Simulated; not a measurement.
Reactions of BH₃O₂Te (`OB(O)[TeH]`).

Program: an electronic-structure code. Geometries: PBE0-D4/def2-TZVP. ΔE: electronic, gas phase. CCSD(T)/CBS is the MP2 limit (def2-TZVPP, def2-QZVPP) plus CCSD(T) − MP2 in def2-TZVPP, frozen cores. This one scheme is used for every species, atoms too. DFT in def2-TZVPP. Open shells (•) are unrestricted, without spin–orbit coupling. Spin–orbit coupling would lower the free atoms: a little for F. Elements past krypton have def2 core potentials. For As, Ge, Se, Te outer-core shells are correlated without core-valence functions, so the limit isn't a true one: a few kJ/mol of doubt a bond, and 10 to 20 or more in all where bonds break to atoms. Scalar relativity is left out up to krypton. One conformer a species, not always the lowest.

```
                                                   reaction  CCSD/CBS(def2) (kJ/mol)  HF/CBS(def2) (kJ/mol)  r2SCAN-D4 (kJ/mol)
             `OB(O)[TeH]` + `[SiH3]`• → `OB(O)[Te]`• + SiH₄                      -98                   -120                 -87
           `OB(O)[TeH]` + `N[AsH2]` → `N[AsH][TeH]` + `OBO`                      -36                    -39                 -38
 `OB(O)[TeH]` + `C[CH2][AlH2]` → `C[CH2][AlH][TeH]` + `OBO`                     -108                   -109                -104
              `OB(O)[TeH]` + `COCF` → `COC(F)[TeH]` + `OBO`                       82                     90                  83
                `OB(O)[TeH]` + `NCF` → `NC(F)[TeH]` + `OBO`                       90                     96                  88
                   `OB(O)[TeH]` + `CCO` → `CCOB(O)O` + H₂Te                      -97                   -120                 -94
                     `OB(O)[TeH]` + F• → `OB(O)[Te]`• + H–F                     -281                   -206                -277
`OB(O)[TeH]` + `FC(F)(F)[SeH]` → `OB(O)[Se]C(F)(F)F` + H₂Te                      -24                    -25                 -26
          `OB(O)[TeH]` + `F[SiH3]` → `F[SiH2][TeH]` + `OBO`                      -33                    -34                 -32
      `OB(O)[TeH]` + `[OH][GeH3]` → `OB(O)[O][GeH3]` + H₂Te                     -104                   -128                -100
```

Question: Give the CCSD(T)/CBS values in the same order. (Estimate.)

Answer: The calculation gave: -94, -37, -107, 80, 88, -93, -283, -24, -32, -100 kJ/mol.

Largest T1 diagnostic: 0.015, for `[SiH3]`•.

Wall times of runs on species here (2 to 13 atoms): PBE0-D4/def2-TZVPP single point (23 runs), 0.15 to 6.5 s each on 2 to 4 threads, plus one NVIDIA H100 GPU for 2 of the runs; MP2/def2-QZVPP single point (16 runs), 5.5 to 27 s each on 2 to 4 threads, plus one NVIDIA H100 GPU for 2 of the runs; PBE0-D4/def2-TZVP relaxation (23 runs), 0.76 to 83 s each on 2 to 4 threads, plus one NVIDIA H100 GPU for 2 of the runs; PBE0-D4/def2-TZVP vibrational analysis (19 runs), 1.2 s to 2.5 min each on 2 to 4 threads. They ran on various AMD EPYC, Arm Neoverse and Intel Xeon processors (where recorded). Some hosts and some GPUs were shared, so the times are rough. The program was a development build.
